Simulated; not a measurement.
Reactions of `C[Si](O)(Cl)Cl`.

Isolated molecules relaxed with PBE0-D4/def2-TZVP; ΔE leaves out vibrations. CBS: MP2 limit from def2 TZ/QZ plus the TZ coupled-cluster correction, frozen cores. This one scheme is used for every species, atoms too. For atomizations the MP2-based limit and the directly extrapolated one differ by several kJ/mol either way, and by 10 to 25 for some Ge, Se and Sn compounds, so smaller differences from it don't rank the levels. Double bonds are as drawn, so ΔE can hold a change between cis and trans. Functionals use def2-TZVPP. B3LYP here is the variant with VWN-RPA as its local correlation; programs differ in this. Open shells (•) are unrestricted, without spin–orbit coupling. Spin–orbit coupling would lower the free atoms: a little for C, Cl, O, Si. Elements past krypton have def2 core potentials. For Cd, I, Mo outer-core shells are correlated without core-valence functions, so the limit isn't a true one: a few kJ/mol of doubt a bond, and 10 to 20 or more in all where bonds break to atoms. Each species was taken in one conformer, which may not be the lowest.

```json
{"reaction": "`C[Si](O)(Cl)Cl` + `[SH][Cd][Cl]` → `C[S][Cd][Cl]` + `O[SiH](Cl)Cl`", "B3LYP-D4 (kJ/mol)": "81", "CCSD/CBS(def2) (kJ/mol)": "85", "B2PLYP (kJ/mol)": "81"}
{"reaction": "`C[Si](O)(Cl)Cl` + `O[SiH2]/C=C/[SiH3]` → `C[Si](O)([SiH3])Cl` + `O[SiH2]/C=C/Cl`", "B3LYP-D4 (kJ/mol)": "158", "CCSD/CBS(def2) (kJ/mol)": "168", "B2PLYP (kJ/mol)": "163"}
{"reaction": "`C[Si](O)(Cl)Cl` + `[S]=[Mo](=[S])([Cl])[Cl]` → `O[Si](Cl)(Cl)Cl` + `[CH3][Mo](=[S])(=[S])[Cl]`", "B3LYP-D4 (kJ/mol)": "58", "CCSD/CBS(def2) (kJ/mol)": "44", "B2PLYP (kJ/mol)": "64"}
{"reaction": "`C[Si](O)(Cl)Cl` + HCl → `O[Si](Cl)(Cl)Cl` + CH₄", "B3LYP-D4 (kJ/mol)": "-83", "CCSD/CBS(def2) (kJ/mol)": "-80", "B2PLYP (kJ/mol)": "-83"}
{"reaction": "`C[Si](O)(Cl)Cl` + CH₃OH → `CO[Si](C)(O)Cl` + HCl", "B3LYP-D4 (kJ/mol)": "-12", "CCSD/CBS(def2) (kJ/mol)": "-12", "B2PLYP (kJ/mol)": "-11"}
{"reaction": "`C[Si](O)(Cl)Cl` → C• + 2 Cl• + 4 H• + O• + Si•", "B3LYP-D4 (kJ/mol)": "3352", "CCSD/CBS(def2) (kJ/mol)": "3340", "B2PLYP (kJ/mol)": "3329"}
{"reaction": "`C[Si](O)(Cl)Cl` + NH₃ → `C[Si](N)(Cl)Cl` + H₂O", "B3LYP-D4 (kJ/mol)": "48", "CCSD/CBS(def2) (kJ/mol)": "45", "B2PLYP (kJ/mol)": "50"}
{"reaction": "`C[Si](O)(Cl)Cl` → `Cl[Si]Cl` + CH₃OH", "B3LYP-D4 (kJ/mol)": "354", "CCSD/CBS(def2) (kJ/mol)": "374", "B2PLYP (kJ/mol)": "358"}
{"reaction": "`C[Si](O)(Cl)Cl` → Cl₂ + `C[Si]O`", "B3LYP-D4 (kJ/mol)": "565", "CCSD/CBS(def2) (kJ/mol)": "583", "B2PLYP (kJ/mol)": "572"}
{"reaction": "`C[Si](O)(Cl)Cl` + HI → `C[Si](Cl)(Cl)I` + H₂O", "B3LYP-D4 (kJ/mol)": "33", "CCSD/CBS(def2) (kJ/mol)": "27", "B2PLYP (kJ/mol)": "38"}
```

(1) Give the CCSD(T)/CBS values in the same order. (An estimate is asked.)

Largest T1 diagnostic: 0.025, for `[CH3][Mo](=[S])(=[S])[Cl]`, so its coupled-cluster energy is less sure.

## Answers

(1) Computed: 84, 166, 51, -81, -11, 3391, 45, 374, 582, 24 kJ/mol.

Wall times of runs on species here (2 to 13 atoms): PBE0-D4/def2-TZVPP single point (22 runs), 0.2 to 8.5 s each on 2 to 4 threads, plus one NVIDIA H100 GPU for one of the runs; B3LYP-D4/def2-TZVPP single point (22 runs), 0.25 to 9 s each on 2 to 4 threads, plus one NVIDIA H100 GPU for one of the runs; CCSD(T)/def2-TZVPP single point (22 runs), 0.25 s to 5.5 min each on 2 to 4 threads, plus one NVIDIA H100 GPU for 3 of the runs; PBE0-D4/def2-TZVP relaxation (22 runs), 0.65 to 82 s each on 2 to 4 threads, plus one NVIDIA H100 GPU for one of the runs; PBE0-D4/def2-TZVP vibrational analysis (19 runs), 0.8 s to 3.6 min each on 2 to 4 threads. They ran on various AMD EPYC, Arm Neoverse and Intel Xeon processors (where recorded). Some hosts and some GPUs were shared with other jobs. The program was a development build.
